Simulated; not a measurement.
Species: Al+. Configuration: [Ne] 3s1 3p1 (not the ground configuration). Calculated with a radial shooting solver on a logarithmic mesh with Libxc functionals: non-relativistic Kohn-Sham, SCAN, spin-polarised, spherical densities, point nucleus; open shells are filled with parallel spins first; meta-GGA in the generalised Kohn-Sham scheme.

Normalised radial functions P(r) = r R(r), r in bohr:

```
   r/bohr * 2s down, o 2p down (the largest magnitude, 1.3, reaches the edge; | marks zero, & curves that meet)
 0.003852                             o *
 0.004936                             o *
 0.006326                             o  *
 0.008106                             o   *
  0.01039                             o   *
  0.01331                             o    *
  0.01706                             o      *
  0.02169                             |o      *
  0.02779                             |o       *
  0.03561                             |o         *
  0.04563                             | o         *
  0.05848                             |  o        *
  0.07494                             |    o      *
  0.09603                             |      o  *
   0.1231                             |      *  o
   0.1577                             |*            o
   0.2021                       *     |                 o
    0.259               *             |                    o
   0.3318       *                     |                       o
   0.4218   *                         |                         o
   0.5406  *                          |                        o
   0.6927      *                      |                    o
   0.8877            *                |               o
    1.138                   *         |         o
    1.458                        *    |    o
    1.868                           * | o
    2.394                             *o
    3.068                             &
    3.931                             &
    5.037                             &
    6.455                             &
    8.272                             &
```

2s down: eigenvalue -120.98 eV, 1 radial node at r = 0.165 bohr, <r> = 0.625 bohr, 90 % of the charge inside 0.988 bohr. 2p down: eigenvalue -81.040 eV, 0 radial nodes, <r> = 0.600 bohr, 90 % of the charge inside 1.01 bohr.

The run behind this needed 0.16 s of wall time on one thread (processor not recorded).
